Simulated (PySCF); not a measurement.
C₂H₈FNSi₂, SMILES N[SiH2]/C(F)=C\[SiH3]. Heavy atoms are numbered as in [NH2:1][SiH2:2]/[C:3]([F:4])=[CH:5]\[SiH3:6]. Hydrogens are named by the atom that carries them.

The structure is a stationary point at TPSSh-D3(BJ)/def2-SVP. The structure was generated by enumeration; whether it is a known compound was not checked. Other conformers were not sampled.

These are PBE/def2-TZVP run with PySCF values and carry that method's errors.

ESP charges are fitted to the potential on shells at 1.4 to 2.0 van der Waals radii. Atomic charges (e), one atom of each kind:

| atom | meta-Löwdin | ESP fit | IAO | Löwdin |
|---|---|---|---|---|
| N1 (NH2) | -0.70 | -0.99 | -0.83 | -0.26 |
| Si2 (SiH2) | 0.68 | 0.60 | 0.84 | 0.21 |
| C3 | 0.05 | -0.08 | 0.01 | -0.40 |
| F4 | -0.26 | (withheld) | -0.26 | 0.17 |
| C5 (CH) | -0.39 | -0.19 | -0.48 | -0.31 |
| Si6 (SiH3) | 0.43 | (withheld) | 0.56 | 0.24 |
| H on N1 | 0.24 | 0.40 | 0.27 | 0.16 |
| H on Si2 | -0.10 | (withheld) | -0.13 | -0.01 |
| H on C5 | 0.14 | (withheld) | 0.17 | 0.15 |
| H on Si6 | -0.08 | (withheld) | -0.11 | -0.03 |

Question: Some entries are withheld; supply them. (The exact figures need the calculation; the answer reports its results.)

Answer: 
- F4, ESP fit: -0.13
- Si6 (SiH3), ESP fit: 0.09
- H on Si2, ESP fit: -0.08
- H on C5, ESP fit: 0.17
- H on Si6, ESP fit: -0.02

Question: Give the Mayer and Wiberg (Löwdin basis) orders of the bonds. (The exact figures need the calculation; the answer reports its results.)

Answer: 
```json
[
 {"bond": "N1–Si2", "Mayer": "1.22", "Wiberg": "1.56"},
 {"bond": "Si2–C3", "Mayer": "0.89", "Wiberg": "1.04"},
 {"bond": "C3–F4", "Mayer": "0.99", "Wiberg": "1.68"},
 {"bond": "C3–C5", "Mayer": "1.82", "Wiberg": "2.05"},
 {"bond": "C5–Si6", "Mayer": "0.98", "Wiberg": "1.17"}
]
```
